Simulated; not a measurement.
System: sum formula H$_{4}$SiO$_{3}$ (charge 0, singlet). SMILES: O[SiH](O)O
Coordinates optimised at B3LYP-D3(BJ)/def2-TZVP:
```xyz
8

Si    -0.0587    -0.0072     0.3320
O     -0.8045     1.2476    -0.4287
O     -0.6054    -1.3510    -0.4279
O      1.5735     0.0304     0.2488
H     -0.3525     0.0077     1.7720
H     -0.6704     2.1355    -0.0886
H     -1.4537    -1.2902    -0.8746
H      1.9903    -0.1684    -0.5943
```
Charge 0, spin multiplicity 1.

Atomisation energy built up term by term with the program (kcal/mol; UHF references for open shells; valence terms freeze the core; atomic spin-orbit terms are left out). CBS marks a two-point X^-3 extrapolation of the correlation energy; Hartree-Fock from the larger set.

```csv
term,basis,kcal/mol
Hartree-Fock,cc-pV(Q+d)Z,530.53
CCSD correlation,"CBS(cc-pV(T+d)Z,cc-pV(Q+d)Z)",214.32
(T),"CBS(cc-pV(T+d)Z,cc-pV(Q+d)Z)",13.25
core correlation,cc-pwCVTZ,1.16
scalar relativity (X2C),cc-pVTZ-DK against cc-pVTZ,-1.73
sum: De,,757.5
```

(T) makes 1.7 % of the CCSD(T) atomisation energy; under 5 % is typical of single-reference molecules.
